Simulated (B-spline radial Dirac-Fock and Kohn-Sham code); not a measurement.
Ionisation of each subshell: Sg⁷²⁺

System: seaborgium as Sg⁷²⁺, 1s2 2s2 2p6 3s2 3p6 3d10 4s2 4p4 (predicted ground configuration); nuclear rms radius 5.9666 fm (A = 269).

Calculated with a B-spline atomic structure program, using multi-electron Dirac-Fock with separately optimised hole states, Breit and Lamb-shift corrections added in first order. Electron correlation is not included. Energies are counted from the vacuum level. Subshells whose hole state is unreliable or did not converge are left out.

All terms are in eV, carry their sign (relaxation lowers the binding energy) and add up to the binding energy; ⟨r⟩ is the mean radius of the orbital in the initial state.

| subshell | −ε (Koopmans) | relaxation | Gaunt | retardation | self-energy | vacuum polarisation | binding energy | ⟨r⟩ (bohr) |
| --- | --- | --- | --- | --- | --- | --- | --- | --- |
| 1s | 170994.9 | -72.53 | -888.00 | 86.49 | -627.35 | 197.75 | 169691.3 | 0.011 |
| 2s | 37925.5 | -26.66 | -120.29 | 10.21 | -114.94 | 36.02 | 37709.9 | 0.045 |
| 2p1/2 | 36921.7 | -33.07 | -196.09 | 15.26 | -20.29 | 7.27 | 36694.7 | 0.035 |
| 3s | 13431.9 | -5.64 | -28.49 | 2.83 | -27.79 | 8.92 | 13381.8 | 0.116 |
| 3p1/2 | 12981.0 | -6.76 | -44.21 | 2.98 | -5.79 | 2.03 | 12929.2 | 0.108 |
| 3d3/2 | 10319.8 | -6.63 | -19.74 | 2.08 | 1.31 | -0.34 | 10296.5 | 0.109 |
| 3d5/2 | 9952.2 | -5.81 | -14.42 | 2.28 | 0.45 | -0.31 | 9934.4 | 0.115 |
| 4s | 6497.0 | -0.70 | -10.04 | 1.15 | -9.46 | 3.05 | 6481.0 | 0.232 |
| 4p | 5829.3 | -0.66 | -10.87 | 2.14 | -1.45 | 0.17 | 5818.6 | 0.255 |

For the deepest level, K (1s), the Breit terms make up -0.472 % of the binding energy, QED -0.253 % and orbital relaxation -0.043 %.

Spin-orbit splittings: 3d 362.1 eV.

Going to the tabulated ground configuration of the next ion removes an electron from N2,3 (4p), computed at 5818.6 eV. NIST lists 5590 ± 70 eV as the ionisation energy of this species (theoretical), -228.65 eV from the computed value. Where a p, d or f shell is open in either ion the computed value averages over both j values and all terms, while the table refers to the lowest levels; that difference holds spin-orbit splitting (largest in heavy or highly charged ions), term energies where several electrons share open shells, and correlation, and it can reach 10 % or more.
